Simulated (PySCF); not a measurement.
## Gas-phase XPS of `CC(=O)[SiH2]O[SiH2][SiH3]`, computed

Compound: C2H10O2Si3.
Z-matrix (Å and degrees, PBE0-D3(BJ)/def2-SVP geometry), rows numbered from 1:
```
C 
C   1  1.5010
O   2  1.2152  1  122.07
Si  2  1.9361  1  122.30  3  -179.78
O   4  1.6446  2  105.37  1  -179.64
Si  5  1.6781  4  141.40  2    -2.37
Si  6  2.3467  5  111.30  4   -67.28
H   1  1.0991  2  110.37  3     1.04
H   1  1.1026  2  109.89  3   122.59
H   1  1.1027  2  109.82  3  -120.35
H   4  1.4927  2  110.11  1   -59.47
H   4  1.4935  2  109.57  1    60.53
H   6  1.4920  5  111.64  4    59.73
H   6  1.4964  5  105.32  4   176.09
H   7  1.4932  6  112.82  5    55.20
H   7  1.4981  6  109.28  5   -65.30
H   7  1.4976  6  109.47  5   176.67
```

Computed, not measured: delta-SCF UKS SCAN, pcX-2 on the ionised atom, pcseg-1 elsewhere, spin-free X2C (PySCF 2.14.0). Each binding energy is the total energy of the core-ionised species, with the hole localised on one atom, minus that of the ground state; both are solved self-consistently, so orbital relaxation is included.

Task: What binding energy does each computed site have?

Result: 
| atom(s) | bonded to | level | binding energy (eV) | 2p1/2 (eV) | above the level's lowest (eV) | count |
| --- | --- | --- | --- | --- | --- | --- |
| Si4 | O, C and 2 H | Si 1s | 1847.37 | – | +1.48 | 1 |
| Si6 | O, 2 H and Si | Si 1s | 1846.79 | – | +0.90 | 1 |
| Si7 | 3 H and Si | Si 1s | 1845.89 | – | 0.00 | 1 |
| O3 | C (double bond) | O 1s | 537.98 | – | +0.26 | 1 |
| O5 | 2 Si | O 1s | 537.72 | – | 0.00 | 1 |
| C1 | C and 3 H | C 1s | 291.27 | – | 0.00 | 1 |
| Si4 | O, C and 2 H | Si 2p3/2 | 107.47 | 108.10 | +1.27 | 1 |
| Si6 | O, 2 H and Si | Si 2p3/2 | 106.89 | 107.52 | +0.69 | 1 |
| Si7 | 3 H and Si | Si 2p3/2 | 106.20 | 106.83 | 0.00 | 1 |

The listed O 1s values span 0.26 eV, from O5 (bonded to 2 Si) to O3 (bonded to C (double bond)). Summing the Pauling electronegativity differences to the bonded atoms, each weighted by its formal bond order, gives -3.08 for the lowest site and -1.78 for the highest.

Lowest listed Si 1s: Si7, bonded to 3 H and Si. Highest, 1.48 eV above it: Si4, bonded to O, C and 2 H. Summing the Pauling electronegativity differences to the bonded atoms, each weighted by its formal bond order, gives +0.90 for the lowest site and +2.79 for the highest; no listed site has a larger sum than the highest.

The listed Si 2p3/2 values span 1.27 eV, from Si7 (bonded to 3 H and Si) to Si4 (bonded to O, C and 2 H). The widest gap between neighbouring values is 0.69 eV, between 106.20 and 106.89 eV.

Task: Which effective nuclear charge Zeff reproduces each element's mean 1s value in the hydrogen-like formula E = 13.606 eV × Zeff²?

Result: C (Z = 6): mean 291.3 eV, Zeff = 4.63, Z − Zeff = 1.37; O (Z = 8): mean 537.8 eV, Zeff = 6.29, Z − Zeff = 1.71; Si (Z = 14): mean 1846.7 eV, Zeff = 11.65, Z − Zeff = 2.35. Means run over the listed sites, weighted by atom count.

Task: What is the longest wavelength that can ionise Si 1s of Si7 vertically?

Result: λ = hc/E = 12398.42 eV Å / 1845.89 eV = 6.717 Å.

The list is incomplete; no value stands for C 1s of C2 (hole states with ⟨S²⟩ of 1 or more are left out). Spin–orbit coupling isn't in the SCF: each 2p doublet comes from a relaxed spin-free hole plus a matrix of the shell (mean-field spin–orbit coupling and the ground-state 2p splitting), with 2p3/2 averaged over its two sublevels. 2p1/2 minus 2p3/2 (ligand field included): Si 0.62 eV. The structure is a single PBE0-D3(BJ)/def2-SVP conformer in the gas phase; no vibrational or solvent corrections.

Hardware: an Arm Neoverse V2 with one thread, no GPU, on a shared host.
